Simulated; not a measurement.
Reaction (cleavage of the Si–Si bond): `C[SiH](O)[SiH2]O` + `N[SiH](O)F` → `C[Si@H](O)N[Si@@H](O)F` + `O[SiH3]`

Gas-phase electronic energies from the program, PBE0-D4/def2-TZVP geometries. CBS: MP2 limit from def2 TZ/QZ plus the TZ coupled-cluster correction, frozen cores. This one scheme is used for every species. Functionals use def2-TZVPP. B3LYP here is the variant with VWN-RPA as its local correlation; programs differ in this. Each species was taken in one conformer, which may not be the lowest.

| level | ΔE (kJ/mol) | difference from CCSD(T)/CBS |
| --- | --- | --- |
| PBE-D4 | -74.7 | 22.3 |
| r2SCAN-D4 | -91.6 | 5.4 |
| PBE0-D4 | -82.6 | 14.4 |
| B3LYP-D4 | -93.3 | 3.7 |
| ωB97X-V | -93.4 | 3.6 |
| ωB97M-V | -100.5 | -3.5 |
| B2PLYP | -96.4 | 0.6 |
| PBE | -71.8 | 25.2 |
| r2SCAN | -90.6 | 6.4 |
| PBE0 | -80.1 | 16.9 |
| B3LYP | -88.9 | 8.1 |
| HF/def2-TZVPP | -108.7 | -11.7 |
| MP2/def2-TZVPP | -105.9 | -8.9 |
| SCS-MP2/def2-TZVPP | -105.9 | -8.9 |
| CCSD/def2-TZVPP | -100.3 | -3.3 |
| CCSD(T)/def2-TZVPP | -99.3 | -2.3 |
| HF/def2-QZVPP | -110.0 | -13.0 |
| MP2/def2-QZVPP | -105.0 | -8.0 |
| SCS-MP2/def2-QZVPP | -105.0 | -8.0 |
| HF/CBS(def2) | -110.1 | -13.1 |
| MP2/CBS(def2) | -103.6 | -6.6 |
| CCSD/CBS(def2) | -98.0 | -1.0 |
| CCSD(T)/CBS | -97.0 | 0 |

Largest T1 diagnostic among the species: 0.012.

The D4 term adds −4.4 kJ/mol with B3LYP and −2.5 kJ/mol with PBE0; it sums over pairs of atoms, weighted by their polarisabilities, and B3LYP, whose exchange is more repulsive, gets the larger term. From PBE to PBE0 (25 % exact exchange), in def2-TZVPP and without D4, ΔE moves by −8.3 kJ/mol.

CCSD(T)/CBS has its own doubt, a few kJ/mol and more with outer-core shells, so smaller differences from it don't rank the levels.

Wall times of runs on species here (6 to 15 atoms): PBE0-D4/def2-TZVPP single point (4 runs), 1 to 3.9 s each on 2 to 4 threads, plus one NVIDIA H100 GPU for one of the runs; PBE0-D4/def2-TZVP relaxation (4 runs), 6 to 76 s each on 2 to 4 threads, plus one NVIDIA H100 GPU for one of the runs. They ran on AMD EPYC 7R13 or Arm Neoverse V2 (where recorded). Some hosts and some GPUs were shared, so the times are rough. The program was a development build.
